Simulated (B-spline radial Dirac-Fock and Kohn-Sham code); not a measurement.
# EELS cross sections of the Ra P1 (6s) edge

System: the Ra atom, configuration [Rn] 7s2. The computed values come from a B-spline atomic structure program: the first Born approximation with generalised oscillator strengths from a Dirac-Hartree-Slater potential (longitudinal and transverse terms; continuum final states only, so no white lines or fine structure). The edge is taken at 38.98 eV (orbital energy of the model).

Generalised oscillator strength df/dE of the whole subshell in 10⁻³ per eV, against momentum transfer:

| q (1/a₀) | 65 eV above | 100 eV above | 200 eV above | 250 eV above |
| --- | --- | --- | --- | --- |
| 0.0400 | 0.454 | 0.356 | 0.209 | 0.167 |
| 0.0527 | 0.455 | 0.356 | 0.209 | 0.167 |
| 0.0695 | 0.456 | 0.357 | 0.209 | 0.167 |
| 0.0916 | 0.458 | 0.357 | 0.209 | 0.167 |
| 0.121 | 0.463 | 0.358 | 0.209 | 0.167 |
| 0.159 | 0.470 | 0.360 | 0.210 | 0.167 |
| 0.210 | 0.485 | 0.363 | 0.210 | 0.168 |
| 0.277 | 0.512 | 0.369 | 0.211 | 0.168 |
| 0.365 | 0.567 | 0.380 | 0.212 | 0.170 |
| 0.481 | 0.684 | 0.406 | 0.215 | 0.171 |
| 0.634 | 0.957 | 0.466 | 0.220 | 0.175 |
| 0.836 | 1.64 | 0.627 | 0.230 | 0.181 |
| 1.10 | 3.44 | 1.11 | 0.256 | 0.194 |
| 1.45 | 7.96 | 2.61 | 0.339 | 0.225 |
| 1.91 | 16.1 | 6.88 | 0.699 | 0.335 |
| 2.52 | 17.0 | 13.3 | 2.42 | 0.908 |
| 3.33 | 5.83 | 9.14 | 7.95 | 3.85 |
| 4.39 | 0.769 | 1.93 | 7.15 | 8.83 |
| 5.78 | 0.0308 | 0.0251 | 0.460 | 1.32 |
| 7.62 | 0.0295 | 0.0536 | 0.0990 | 0.0904 |
| 10.0 | 0.000635 | 0.00221 | 0.0128 | 0.0212 |
| 13.2 | 0.000208 | 0.000264 | 0.000380 | 0.000420 |
| 17.5 | 0.000182 | 0.000246 | 0.000463 | 0.000585 |
| 23.0 | 5.65e-06 | 7.96e-06 | 1.68e-05 | 2.25e-05 |
| 30.3 | 5.67e-06 | 7.45e-06 | 1.25e-05 | 1.50e-05 |
| 40.0 | 1.12e-06 | 1.50e-06 | 2.64e-06 | 3.25e-06 |

As q goes to zero the values tend to the optical oscillator strength. At 250 eV above the edge the largest value on this grid is at q = 4.39 per a₀; a free electron at rest would take up the loss of 289 eV at q = 4.61 per a₀, where the Bethe ridge forms once the loss is well above the edge energy.
